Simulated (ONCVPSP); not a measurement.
Building the ONCV potential for Sb (PBE, scalar-relativistic).

ONCVPSP 4.0.1 was run on this input:

```
# ATOM AND REFERENCE CONFIGURATION
# atsym  z   nc   nv     iexc    psfile
  Sb 51.00    9    2        4      upf
#
#   n    l    f
    1    0    2.00
    2    0    2.00
    2    1    6.00
    3    0    2.00
    3    1    6.00
    3    2   10.00
    4    0    2.00
    4    1    6.00
    4    2   10.00
    5    0    2.00
    5    1    2.00
#
# PSEUDOPOTENTIAL AND OPTIMIZATION
# lmax
    1
#
#   l,   rc,      ep,       ncon, nbas, qcut
    0    1.45    0.00    3    7    4.40
    1    1.90    0.00    4    8    3.60
#
# LOCAL POTENTIAL
# lloc, lpopt,  rc(5),   dvloc0
    4    5    1.15    0.00
#
# VANDERBILT-KLEINMAN-BYLANDER PROJECTORs
# l, nproj, debl
    0    2    3.10
    1    2    2.80
#
# MODEL CORE CHARGE
# icmod, fcfact, rcfact
    3    3.75    1.50
#
# LOG DERIVATIVE ANALYSIS
# epsh1, epsh2, depsh
   -2.00    5.00    0.02
#
# OUTPUT GRID
# rlmax, drl
    6.00    0.01
#
# TEST CONFIGURATIONS
# ncnf
    4
# nvcnf
#   n    l    f
    2
    5    0    2.00
    5    1    3.00
#
    2
    5    0    2.00
    5    1    1.00
#
    2
    5    0    2.00
    5    1    0.00
#
    2
    5    0    0.00
    5    1    5.00
#
```

Command:

```bash
oncvpsp.x < Sb.dat > Sb.out
```

Resulting log (shortened: citation, most of the input echo, consistency checks and plot data are left out):

```
ONCVPSP  (Optimized Norm-Conservinng Vanderbilt PSeudopotential)
scalar-relativistic version 4.0.1

#   n    l    f        energy (Ha)
    1    0    2.00    -1.1140341E+03
    2    0    2.00    -1.6978975E+02
    2    1    6.00    -1.5245709E+02
    3    0    2.00    -3.3540524E+01
    3    1    6.00    -2.7890997E+01
    3    2   10.00    -1.9272180E+01
    4    0    2.00    -5.7829129E+00
    4    1    6.00    -4.0538774E+00
    4    2   10.00    -1.5437357E+00
    5    0    2.00    -7.5847059E-01
    5    1    2.00    -4.4074538E-01

Reference configufation results
  iterations    24
  all-electron total energy (Ha)   -6.48114516D+03

Begin loop to  construct optimized pseudo wave functions
and semi-local pseudopoentials for all angular momenta

   Wellstate for l =  0  n =  7
     eigenvalue =   2.3415
     asymptotic potential =   2.8415
     half-point radius =  3.2870

Calculating optimized projector #   1

 for l=   0

    Fraction of norm inside rc  0.140827
    Optimizing pswf for qcut=   4.39 a_B^-1,  ecut=   9.64 Ha
    Residual kinetic energy error=  5.65D-03 Ha
 ERROR pspot:  first pseudo wave function has node,          program will stop
 ERROR pspot: try changing psp parameters for this l
```

The run stopped because the optimised pseudo-wave of the first projector has a node, so the radial equation cannot be inverted for a potential.

The run took about 0.19 s on one core of a shared server CPU.
